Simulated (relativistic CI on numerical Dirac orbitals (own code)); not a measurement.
Computed by Dirac-Coulomb-Breit CI, KLI orbitals optimised for each configuration, model QED, unscaled Slater integrals (own radial code, finite nucleus).

CI space (outside the closed core [Xe] 4f14 5d10 6s2): 5f14.6p6.6d3, 5f14.6p6.6d2.7s, 5f14.6p6.6d2.6f, 5f14.6p6.6d2.7p, 5f14.6p6.6d.7s.7p, 5f14.6p5.6d4, 5f14.6p6.6d.6f.7s, 5f14.6p6.6d2.6g, 5f14.6p6.6d2.7d, 5f14.6p6.6d2.8s, 5f14.6p6.6d2.8p, 5f14.6p6.6d2.5g, 5f14.6p5.6d3.6f, 5f13.6p6.6d4, 5f14.6p6.6d2.7f, 5f14.6p6.6d.5g.7p, 5f14.6p5.6d3.7s, 5f14.6p6.6d2.9s, 5f13.6p6.6d3.7s, 5f14.6p6.6d2.9p, 5f13.6p6.6d3.5g, 5f14.6p6.6d.5g.6f, 5f14.6p6.6d.6g.7p, 5f14.6p6.6d.7s2, 5f14.6p6.6f.7s2, 5f14.6p6.7s2.7p, 5f14.6p6.6g.7s2, 5f14.6p6.7s2.7d, 5f14.6p6.6d.6f2, 5f14.6p6.6f2.7s, 5f14.6p6.6f3, 5f14.6p6.6f2.7p, 5f14.6p6.6f2.6g, 5f14.6p6.6f2.7d, 5f14.6p6.6d.7p2, 5f14.6p6.7s.7p2, 5f14.6p6.6f.7p2, 5f14.6p6.7p3, 5f14.6p6.6g.7p2, 5f14.6p6.7p2.7d, 5f14.6p6.6d.5g.7s, 5f14.6p6.5g.7s2, 5f14.6p6.5g.6f.7s, 5f14.6p6.5g.7s.7p, 5f14.6p6.5g.6g.7s, 5f14.6p6.5g.7s.7d, 5f14.6p6.6d.6f.7p, 5f14.6p6.6f.7s.7p, 5f14.6p6.6f.6g.7p, 5f14.6p6.6f.7p.7d, 5f14.6p6.6d.5g2, 5f14.6p6.5g2.7s, 5f14.6p6.5g2.6f, 5f14.6p6.5g2.7p, 5f14.6p6.5g2.6g, 5f14.6p6.5g2.7d, 5f14.6p6.6d.6g.7s, 5f14.6p6.6f.6g.7s, 5f14.6p6.6g.7s.7p, 5f14.6p6.6g2.7s, 5f14.6p6.6g.7s.7d, 5f14.6p6.6d.6g2, 5f14.6p6.6f.6g2, 5f14.6p6.6g2.7p, 5f14.6p6.6g3, 5f14.6p6.6g2.7d. Double excitations out of closed p, d and f shells are left out; levels of such configurations are missing from the list, as are those of other unlisted configurations, and high levels can miss mixing partners. These lack a partner that the ground configuration has and come out too high: 5f14.6p6.6d2.8s, 5f14.6p6.6d2.8p, 5f14.6p6.6d2.5g, 5f14.6p5.6d3.6f, 5f14.6p6.6d2.7f.

At this charge configurations can still be misplaced by up to about 7 % of their energy. Terms inside the open d or f shell come out 10 to 20 % too wide with unscaled integrals. Levels and lines within the n = 5 or 6 shells can be off by up to 10 % or somewhat more, and those that change n by about 2 %, since core polarisation is missing.

Outline of the computed level scheme of Rg IX. Lowest level of each configuration: 5f14.6p6.6d3 4F_3/2 at 0.0000 eV; 5f14.6p6.6d2.7s 4F_3/2 at 14.5848 eV; 5f14.6p6.6d2.7p 4G°_5/2 at 26.3715 eV; 5f14.6p6.6d.7s2 2D_3/2 at 31.6830 eV.

Some strong electric-dipole decays among the lowest 45 levels: 5f14.6p6.6d2.7p 2D°_3/2 → 5f14.6p6.6d3 4F_3/2 (1.1e+10 s⁻¹); 5f14.6p6.6d2.7p 4D°_1/2 → 5f14.6p6.6d3 4F_3/2 (9.4e+09 s⁻¹); 5f14.6p6.6d2.7p 2F°_5/2 → 5f14.6p6.6d3 4F_7/2 (7.0e+09 s⁻¹); 5f14.6p6.6d2.7p 4P°_1/2 → 5f14.6p6.6d3 4P_3/2 (6.6e+09 s⁻¹); 5f14.6p6.6d2.7p 2H°_9/2 → 5f14.6p6.6d3 2G_9/2 (6.0e+09 s⁻¹); 5f14.6p6.6d2.7p 4F°_5/2 → 5f14.6p6.6d3 4F_5/2 (4.6e+09 s⁻¹); 5f14.6p6.6d2.7p 2D°_3/2 → 5f14.6p6.6d3 4P_1/2 (4.3e+09 s⁻¹); 5f14.6p6.6d2.7p 4F°_5/2 → 5f14.6p6.6d3 4P_3/2 (3.7e+09 s⁻¹).

LS names give the leading component of a level, which can be under half, so a name can repeat, a term be missing and a line seem to break the LS rules.

The run behind this took 15 s on one thread of Intel Xeon 6975P-C (Granite Rapids). The host was shared, so the time is rough.
